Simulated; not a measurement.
The numbers below are computed, except where a source is named.
Task: Valence configurations of Np (all share [Rn]). Level of theory: non-relativistic Kohn-Sham, TPSS, spin-polarised, spherical densities, point nucleus; open shells are filled with parallel spins first (spin-orbit coupling, left out, can overturn this in heavy ions); meta-GGA in the generalised Kohn-Sham scheme; relativity is left out, which matters for an element this heavy (a radial shooting solver on a logarithmic mesh with Libxc functionals). Order these by energy: 5f3 6d1 7s2 7p1; 5f4 6d2 7p1; 5f4 6d1 7s1 7p1; 5f5 7s2; 5f4 6d2 7s1; 5f4 6d0.5 7s2 7p0.5; 5f4.5 6d0.5 7s2; 5f3 6d2 7s1 7p1; 5f4 6d1 7s2; 5f4 7s2 7p1.

Result: From the lowest, in eV above it: 5f5 7s2 0.000; 5f4.5 6d0.5 7s2 3.015; 5f4 6d2 7s1 5.595; 5f4 6d1 7s2 6.678; 5f4 6d2 7p1 7.535; 5f4 6d1 7s1 7p1 7.931; 5f4 6d0.5 7s2 7p0.5 8.139; 5f4 7s2 7p1 9.823; 5f3 6d2 7s1 7p1 17.259; 5f3 6d1 7s2 7p1 20.272. NIST lists [Rn] 5f4 6d1 7s2 as the ground configuration; this level of theory puts 5f5 7s2 lower, by 6.678 eV. The energies are those of spherical high-spin densities, not of single terms. Relativity is left out, which favours d and f over s occupation in heavy atoms.

Run times: 10 timed runs behind this took 0.33 to 0.4 s of wall time each (median 0.36 s), on one thread (processor not recorded).
